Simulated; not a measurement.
```yaml
crystal:
  periodic: [false, false, false]
  atoms:
    - {symbol: Si, position_ang: [-1.234958, 0.616455, -0.380137]}
    - {symbol: C, position_ang: [0.632228, 0.921203, -0.076030]}
    - {symbol: N, position_ang: [1.069448, -0.468081, 0.634167]}
    - {symbol: In, position_ang: [1.067159, -2.581481, -0.319522]}
    - {symbol: H, position_ang: [-2.011201, 1.532091, -1.049547]}
    - {symbol: H, position_ang: [-2.273443, -0.574163, 0.673448]}
    - {symbol: H, position_ang: [-0.856100, -0.813550, -1.311635]}
    - {symbol: H, position_ang: [0.556658, 1.337912, 1.092335]}
    - {symbol: H, position_ang: [2.051644, -0.708471, 1.326591]}
    - {symbol: H, position_ang: [1.120381, 0.913294, -0.247472]}
basis:
  gaussian: {orbitals: def2-TZVPP, fitting: {mean_field: cc-pVTZ-jkfit}}
hamiltonian: {xc: {name: HSE06}}
output: {forces: true}
```

```sh
$ dft run in.yaml --threads 4 --pin off --events-out ev --progress --plain --max-ram 10444MiB
```

Question: How does the program answer? (Estimate.)

Answer: The calculation gave: The input was rejected before any iteration.
```
Functional definition: HSE06
Error: <dir> the basis set cc-pVTZ-JKFIT has no functions for In
```

HSE06 is defined as in plane-wave codes.
